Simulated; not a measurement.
A nudged elastic band was laid between two geometries of CH₆N₂Si (10 atoms, charge 0, multiplicity 1).

Computed with an electronic-structure code, RKS PBE0-D4/6-31G*.

| Quantity | Value |
| --- | --- |
| movable images | 7 |
| climbing image | yes |
| spring | 5.0 eV/Å² |
| optimiser | quadratic models (default) |
| start path | through a guess of the saddle point |
| force threshold | 0.05 eV/Å |
| iteration limit | 60 |
| end points | relaxed |

First end point:

```xyz
10
Properties=species:S:1:pos:R:3
C -1.760 0.847 -0.366
N -0.774 0.208 -0.835
Si 0.306 -0.712 0.211
N 1.960 -0.247 0.116
H -2.424 1.415 -1.031
H -2.029 0.888 0.705
H -0.116 -0.546 1.638
H 0.201 -2.123 -0.239
H 2.464 -0.397 -0.749
H 2.255 0.616 0.553
```

Last end point:

```xyz
10
Properties=species:S:1:pos:R:3
C -1.462 0.709 -0.641
N -0.427 0.731 0.102
Si 0.699 -0.834 0.554
N 1.965 -0.869 -0.455
H -1.908 1.612 -1.056
H -1.904 -0.258 -0.874
H 0.699 -0.537 2.032
H -0.413 -1.786 0.255
H -0.021 1.652 0.267
H 2.856 -0.470 -0.180
```

Problem. Which bonds break or form, and what moves?

Solution. Bonds broken: N4–H9. Bonds formed: N2–H9.

Problem. What energy profile does the band end with?

Solution. It converged. The highest image is number 5 of 0 to 8, 51.5 kcal/mol above the first end and 6.7 kcal/mol above the last; the last end lies 44.8 kcal/mol above the first. The profile has 3 maxima (images 1, 5, 7) with wells between them (images 2, 6): this band takes more than one step, which may be the mechanism or a detour left from its start path. Neighbouring images differ by up to 2.0 eV, so the band resolves the path poorly. A vibrational analysis at the climbing image gives one clearly imaginary mode, 1298i cm⁻¹: a first-order saddle point. The orbitals stay closed-shell, which can raise the energy where a bond breaks towards radicals; this wasn't checked here.

| image | path coordinate (Å) | energy (kcal/mol) | N4–H9 (Å) | N2–H9 (Å) |
| --- | --- | --- | --- | --- |
| 0 | 0.00 | 0.0 | 1.01 | 3.29 |
| 1 | 1.48 | 2.0 | 1.01 | 3.31 |
| 2 | 2.97 | 0.6 | 1.01 | 3.53 |
| 3 | 4.45 | 2.6 | 1.01 | 3.07 |
| 4 | 5.94 | 4.9 | 1.01 | 2.44 |
| 5 | 7.42 | 51.5 | 1.48 | 1.18 |
| 6 | 9.03 | 45.9 | 2.81 | 1.02 |
| 7 | 10.65 | 46.8 | 3.00 | 1.02 |
| 8 | 12.26 | 44.8 | 3.29 | 1.02 |

Problem. What is the geometry of the highest image?

Solution. 
```xyz
10
Properties=species:S:1:pos:R:3:forces:R:3
C -1.593 0.783 -0.547 0.00 0.00 -0.01
N -0.415 0.389 -0.319 0.00 0.01 0.02
Si 0.603 -0.855 0.617 0.00 0.00 0.00
N 1.842 0.021 -0.069 0.00 -0.02 0.01
H -1.778 1.646 -1.189 0.00 0.00 0.00
H -2.458 0.277 -0.114 0.00 0.00 0.00
H 0.193 -0.768 2.058 0.00 0.00 0.00
H 0.170 -2.217 0.160 0.00 0.00 0.00
H 0.676 0.745 -0.613 -0.01 0.00 0.00
H 2.843 -0.073 0.020 0.00 0.01 0.00
```

The run took 15 min on 1 thread of Arm Neoverse V1 (shared host), peak memory 0.15 GiB.
